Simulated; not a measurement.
Program: an electronic-structure code.

input.yaml

```yaml
crystal:
  periodic: [false, false, false]
  atoms:
    - { symbol: Ga, position_ang: [0.190818, -0.097914, 0.122981] }
    - { symbol: C, position_ang: [1.009531, 1.474699, -0.690695] }
    - { symbol: C, position_ang: [-0.709854, -1.69315, -0.546681] }
    - { symbol: Cl, position_ang: [0.909237, -0.402178, 2.255179] }
    - { symbol: H, position_ang: [-0.870966, 0.574822, 2.088952] }
    - { symbol: F, position_ang: [-1.424446, 0.846885, 1.354841] }
    - { symbol: H, position_ang: [0.330204, 1.937, -1.422339] }
    - { symbol: H, position_ang: [1.934273, 1.189747, -1.216563] }
    - { symbol: H, position_ang: [1.267324, 2.214786, 0.079714] }
    - { symbol: H, position_ang: [0.038367, -2.454675, -0.816777] }
    - { symbol: H, position_ang: [-1.360829, -2.117644, 0.230864] }
    - { symbol: H, position_ang: [-1.313656, -1.472378, -1.439477] }
basis:
  gaussian: { orbitals: def2-SVP }
hamiltonian:
  xc: pbe0
  dispersion: d4
neb:
  order_check: false
  images: 9
  f_tol: 0.03
  max_iterations: 8
  optimiser: fire
  climbing: immediate
  final_atoms:
    - { symbol: Ga, position_ang: [0.190818, -0.097914, 0.122981] }
    - { symbol: C, position_ang: [1.009531, 1.474699, -0.690695] }
    - { symbol: C, position_ang: [-0.709854, -1.69315, -0.546681] }
    - { symbol: Cl, position_ang: [0.909237, -0.402178, 2.255179] }
    - { symbol: H, position_ang: [-0.870966, 0.574822, 2.088952] }
    - { symbol: F, position_ang: [-1.424446, 0.846885, 1.354841] }
    - { symbol: H, position_ang: [0.330204, 1.937, -1.422339] }
    - { symbol: H, position_ang: [1.934273, 1.189747, -1.216563] }
    - { symbol: H, position_ang: [1.267324, 2.214786, 0.079714] }
    - { symbol: H, position_ang: [0.038367, -2.454675, -0.816777] }
    - { symbol: H, position_ang: [-1.360829, -2.117644, 0.230864] }
    - { symbol: H, position_ang: [-1.313656, -1.472378, -1.439477] }
  initial_path: idpp
```

Command:

```bash
$ dft run input.yaml --threads 4 --pin off --max-ram 5120MiB --backend cpu --events-out ev --progress --plain --runs-dir out
```

Question: What happens when this is run?

Answer: The input was rejected before any iteration.

```
Error: invalid value for `neb.final_atoms`: is identical to crystal.atoms — the two endpoints must differ for a path to exist
```

Cost: the PBE0-D4/def2-SVP path search behind this (12 atoms in its input) lasted 0.04 s of wall time on 4 threads of Arm Neoverse N1. The host was shared, and the program was a development build.
